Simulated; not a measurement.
Reactions of C5H4O3, SMILES `O=C(O)c1ccco1`.

Gas-phase electronic energies from the program, PBE0-D4/def2-TZVP geometries. CCSD(T)/CBS adds triple-zeta CCSD(T) − MP2 to the extrapolated MP2 energy (def2 sets, frozen cores). This one scheme is used for every species, atoms too. DFT in def2-TZVPP. No spin–orbit coupling; open shells (•) take unrestricted orbitals. Spin–orbit coupling would lower the free atoms: a little for C, O. Bonds to Br are less sure, by a few kJ/mol each and by 10 to 20 or more in all where they break to atoms, as the def2 sets lack core-valence functions. Scalar relativity is left out up to krypton. Each species was taken in one conformer, which may not be the lowest.

```json
{"reaction": "`O=C(O)c1ccco1` + H₂ → `c1ccoc1` + `O=CO`", "MP2/CBS(def2) (kcal/mol)": "-4.1", "ωB97M-V (kcal/mol)": "-5.5", "PBE-D4 (kcal/mol)": "-3.0"}
{"reaction": "`O=C(O)c1ccco1` + HBr → `Brc1ccco1` + `O=CO`", "MP2/CBS(def2) (kcal/mol)": "13.3", "ωB97M-V (kcal/mol)": "14.8", "PBE-D4 (kcal/mol)": "14.9"}
{"reaction": "`O=C(O)c1ccco1` + `CCCC` → `CCCCC(=O)O` + `c1ccoc1`", "MP2/CBS(def2) (kcal/mol)": "1.5", "ωB97M-V (kcal/mol)": "0.7", "PBE-D4 (kcal/mol)": "3.7"}
{"reaction": "`O=C(O)c1ccco1` + `O[SiH2][SiH3]` → `O=C(O)O[SiH2][SiH3]` + `c1ccoc1`", "MP2/CBS(def2) (kcal/mol)": "-0.1", "ωB97M-V (kcal/mol)": "-3.0", "PBE-D4 (kcal/mol)": "0.1"}
{"reaction": "`O=C(O)c1ccco1` → 5 C• + 4 H• + 3 O•", "MP2/CBS(def2) (kcal/mol)": "1433.6", "ωB97M-V (kcal/mol)": "1386.5", "PBE-D4 (kcal/mol)": "1451.2"}
{"reaction": "`O=C(O)c1ccco1` + H₂ → `O=Cc1ccco1` + H₂O", "MP2/CBS(def2) (kcal/mol)": "-0.8", "ωB97M-V (kcal/mol)": "1.6", "PBE-D4 (kcal/mol)": "2.3"}
{"reaction": "`O=C(O)c1ccco1` → `CC1=CC(=O)OC1=O`", "MP2/CBS(def2) (kcal/mol)": "-5.4", "ωB97M-V (kcal/mol)": "-8.8", "PBE-D4 (kcal/mol)": "-8.2"}
```

Q: Give the CCSD(T)/CBS values in the same order. (Best estimate.)

A: the program gave: -5.8, 14.3, 0.6, -1.5, 1376.6, -1.2, -9.0 kcal/mol.

Largest T1 diagnostic: 0.016, for `O=CO`.

Wall-clock times of runs on species here (2 to 17 atoms): PBE-D4/def2-TZVPP single point (13 runs), 0.1 to 8.5 s each on 2 to 4 threads, plus one NVIDIA H100 GPU for 4 of the runs; PBE0-D4/def2-TZVP vibrational analysis (11 runs), 0.15 s to 4.6 min each on 2 to 4 threads, plus one NVIDIA H100 GPU for 2 of the runs. They ran on various AMD EPYC and Arm Neoverse processors (where recorded). Some hosts and some GPUs were shared with other jobs. The program was a development build.
